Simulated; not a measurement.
A set of 12 reactions (ligand exchange), with CCSD(T)/CBS values in kJ/mol:

```json
{"reaction": "`BCBC` + HCl → `BCBCl` + CH₄", "ΔE": "-99.2"}
{"reaction": "`BB(C)CC` + `BC(O)O` → `BOC(B)O` + `CBCC`", "ΔE": "-134.3"}
{"reaction": "`BN([SiH3])CC=C` + `[OH][GeH2][F]` → `B[O][GeH2][F]` + `C=CCN[SiH3]`", "ΔE": "9.7"}
{"reaction": "`C[CH2][SbH2]` + `N[SiH3]` → `[SiH3][NH][SbH2]` + `CC`", "ΔE": "-16.9"}
{"reaction": "`[Cl][InH][GeH3]` + `OCBCl` → `ClBC[O][GeH3]` + `[Cl][InH2]`", "ΔE": "47.2"}
{"reaction": "`[BH2][Zn][F]` + `B1N[SiH2]1` → `BN1B[SiH2]1` + `[F][ZnH]`", "ΔE": "-100.8"}
{"reaction": "`N[SiH2]C(F)[SiH3]` + `O[SiH](F)[SeH]` → `F[SiH]([SeH])O[SiH3]` + `N[SiH2]CF`", "ΔE": "-111.3"}
{"reaction": "`C=[C]([AlH2])[SnH3]` + `N[SiH2]F` → `F[SiH2][NH][AlH2]` + `C=[CH][SnH3]`", "ΔE": "-90.6"}
{"reaction": "`F[Si](F)(Cl)[GeH3]` + `S[SiH2]Cl` → `F[Si](F)(Cl)S[SiH2]Cl` + GeH₄", "ΔE": "-50.4"}
{"reaction": "`CCBS` + `O[SiH3]` → `[SiH3]OBS` + `CC`", "ΔE": "-118.9"}
{"reaction": "`B[CH2][AlH2]` + `NCS` → `[AlH2][NH]CS` + `BC`", "ΔE": "-71.4"}
{"reaction": "`N[SiH](F)[SiH2]F` + `BC(=C)S` → `BC(=C)S[SiH2]F` + `N[SiH2]F`", "ΔE": "-81.8"}
```

Gas-phase electronic energies from the program, PBE0-D4/def2-TZVP geometries. CBS: MP2 limit from def2 TZ/QZ plus the TZ coupled-cluster correction, frozen cores. This one scheme is used for every species. Functionals use def2-TZVPP. B3LYP here is the variant with VWN-RPA as its local correlation; programs differ in this. Elements past krypton have def2 core potentials. For Ge, In, Sb, Se, Sn outer-core shells are correlated without core-valence functions, which leaves a few kJ/mol of doubt a bond. Scalar relativity is left out up to krypton. Each species was taken in one conformer, which may not be the lowest. Close contacts that the SMILES don't draw, and that count in the energies: O···B 1.66 Å in `BC(O)O`; B···O 1.72 Å in `BOC(B)O`.

Question: Give the mean, mean absolute and largest difference (level minus CCSD(T)/CBS, kJ/mol) for: PBE-D4, r2SCAN-D4, B3LYP-D4, B2PLYP, PBE, B3LYP, HF/def2-TZVPP, SCS-MP2/def2-TZVPP, CCSD(T)/def2-TZVPP, HF/def2-QZVPP, MP2/def2-QZVPP, SCS-MP2/def2-QZVPP, MP2/CBS(def2), CCSD/CBS(def2). (An estimate is asked.)

Answer: The calculation gave: 
```csv
level,mean,mean absolute,largest
PBE-D4,7.1,7.3,20.4
r2SCAN-D4,0.1,2.6,6.5
B3LYP-D4,-2.4,3.6,-7.7
B2PLYP,-3.1,4.3,-6.8
PBE,8.0,8.7,19.5
B3LYP,-1.0,5.0,13.0
HF/def2-TZVPP,-12.8,13.2,-26.0
SCS-MP2/def2-TZVPP,-5.5,5.5,-14.6
CCSD(T)/def2-TZVPP,-1.5,1.8,-9.3
HF/def2-QZVPP,-13.4,13.8,-28.6
MP2/def2-QZVPP,-3.1,3.8,-10.4
SCS-MP2/def2-QZVPP,-5.0,5.0,-10.1
MP2/CBS(def2),-2.3,3.7,-10.7
CCSD/CBS(def2),-0.8,1.6,-4.2
```

The largest T1 diagnostic in the set is 0.018, for `[F][ZnH]` (customary mark 0.02).

CCSD(T)/CBS is a level of theory with its own doubt, and the functionals carry their triple-zeta basis error, so these figures describe this set and don't rank the functionals.

Wall-clock times of runs on species here (2 to 16 atoms): PBE-D4/def2-TZVPP single point (46 runs), 0.25 to 6.5 s each on 2 to 4 threads, plus one NVIDIA H100 GPU for one of the runs; B3LYP-D4/def2-TZVPP single point (46 runs), 0.25 to 9 s each on 2 to 4 threads, plus one NVIDIA H100 GPU for one of the runs; r2SCAN-D4/def2-TZVPP single point (46 runs), 0.6 to 7.5 s each on 2 to 4 threads, plus one NVIDIA H100 GPU for one of the runs; MP2/def2-QZVPP single point (34 runs), 4.3 to 55 s each on 2 to 4 threads, plus one NVIDIA H100 GPU for one of the runs; PBE0-D4/def2-TZVP relaxation (46 runs), 0.65 s to 2.9 min each on 2 to 4 threads, plus one NVIDIA H100 GPU for one of the runs; PBE0-D4/def2-TZVP vibrational analysis (39 runs), 1.5 s to 4.3 min each on 2 to 4 threads. They ran on various AMD EPYC, Arm Neoverse and Intel Xeon processors (where recorded). Some hosts and some GPUs were shared, so the times are rough. The program was a development build.
